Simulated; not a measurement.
Reactions of C3H7BO2 (`CBOC(C)=O`).

Program: an electronic-structure code. Geometries: PBE0-D4/def2-TZVP. ΔE: electronic, gas phase. CCSD(T)/CBS is the MP2 limit (def2-TZVPP, def2-QZVPP) plus CCSD(T) − MP2 in def2-TZVPP, frozen cores. This one scheme is used for every species. def2 core potentials past Kr. For Br, In, Sn outer-core shells are correlated without core-valence functions, which leaves a few kJ/mol of doubt a bond. Scalar relativity is left out up to krypton. Each species was taken in one conformer, which may not be the lowest.

```csv
reaction,MP2/CBS(def2) (eV)
`CBOC(C)=O` + H–F → `CBF` + `CC(=O)O`,-0.33
`CBOC(C)=O` + `NCF` → `CBNCF` + `CC(=O)O`,-0.24
`CBOC(C)=O` + `[SiH3]S` → `CBS[SiH3]` + `CC(=O)O`,0.14
`CBOC(C)=O` + `C#CN` → `C#CNC(C)=O` + `CBO`,-0.30
`CBOC(C)=O` + H₂ → `BC` + `CC(=O)O`,1.04
`CBOC(C)=O` + `O[SiH3]` → `CC(=O)O[SiH3]` + `CBO`,-0.30
`CBOC(C)=O` + `C[SiH2][SnH2][F]` → `CB(F)OC(C)=O` + `C[SiH2][SnH3]`,-0.91
`CBOC(C)=O` + `[OH][In]([Cl])[Br]` → `C[O][In]([Cl])[Br]` + `BOC(C)=O`,1.25
`CBOC(C)=O` + `FCS` → `CBSCF` + `CC(=O)O`,0.11
`CBOC(C)=O` + `CNCO` → `CN(C)CO` + `CBOC=O`,0.48
```

(1) Give the CCSD(T)/CBS values in the same order. (Estimate.)

Largest T1 diagnostic: 0.015, for `BOC(C)=O`.

Results:

(1) The calculation gave: -0.35, -0.22, 0.20, -0.24, 1.01, -0.29, -0.93, 1.20, 0.16, 0.50 eV.

Wall-clock times of runs on species here: PBE0-D4/def2-TZVP vibrational analysis (21 runs), 0.15 s to 3.4 min each. They ran on 2 to 4 threads of various AMD EPYC, Arm Neoverse and Intel Xeon processors (where recorded), plus one NVIDIA H100 GPU for one of the runs. Some shared hosts and GPUs; development build.
